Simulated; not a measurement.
CH8O2Si2 can be A, `C[SiH2][SiH](O)O`, or B, `C[SiH](O)[SiH2]O`.

Computed with an electronic-structure code on PBE0-D4/def2-TZVP structures; ΔE is electronic, products minus reactants. CBS: MP2 limit from def2 TZ/QZ plus the TZ coupled-cluster correction, frozen cores. Functionals use def2-TZVPP. B3LYP here is the variant with VWN-RPA as its local correlation; programs differ in this. One conformer a species, not always the lowest.

Q: Which is lower in electronic energy at CCSD(T)/CBS, and by how much? (Estimate.)

A: The calculation gave: A, by 18.0 kJ/mol.

Q: Give E(B) − E(A) in kJ/mol with CCSD/def2-TZVPP, PBE0-D4, ωB97M-V, HF/def2-TZVPP, CCSD(T)/def2-TZVPP, B2PLYP, B3LYP. (Estimate.)

A: Computed: CCSD/def2-TZVPP 18.3, PBE0-D4 17.4, ωB97M-V 17.0, HF/def2-TZVPP 18.2, CCSD(T)/def2-TZVPP 18.4, B2PLYP 17.7, B3LYP 17.4. None reverses the order clearly.

Largest T1 diagnostic: 0.012.

Wall times of runs on species here: CCSD(T)/def2-TZVPP single point (2 runs), 2.7 s to 4.4 min each. They ran on 2 to 4 threads of AMD EPYC 7R13 or Arm Neoverse V2, plus one NVIDIA H100 GPU for one of the runs. Shared hosts and GPUs; development build.
